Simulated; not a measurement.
Ne, configuration 1s1.5 2s2 2p6 3p0.5 (fractional occupations, a model configuration).

Method: scalar-relativistic Kohn-Sham, RPBE, spin-polarised, spherical densities, finite nucleus; open shells are filled with parallel spins first; Fermi nuclear charge, rms radius 3.0055 fm; computed with a radial shooting solver on a logarithmic mesh with Libxc functionals.

Energy parts (hartree):
| part | energy |
|---|---|
| total | -113.48235 |
| kinetic | 113.41410 |
| electron-nucleus | -275.53002 |
| Hartree | 59.93735 |
| exchange-correlation | -11.30378 |

Orbitals (lengths in bohr, moments of r in powers of bohr):
1s up: occ. 1; eigenvalue (hartree) -32.55042; <r> 0.1549
1s down: occ. 0.5; eigenvalue (hartree) -31.95150; <r> 0.1560
2s up: occ. 1; eigenvalue (hartree) -1.67728; <r> 0.8542
2s down: occ. 1; eigenvalue (hartree) -1.65549; <r> 0.8597
2p up: occ. 3; eigenvalue (hartree) -0.81888; <r> 0.8767
2p down: occ. 3; eigenvalue (hartree) -0.80139; <r> 0.8859
3p up: occ. 0.5; eigenvalue (hartree) -0.03653; <r> 7.817

The highest occupied level is 3p up at -0.994 eV. Spin moment in Bohr magnetons: 1.

Cost: the run behind this took 0.23 s of wall time on one thread (processor not recorded).
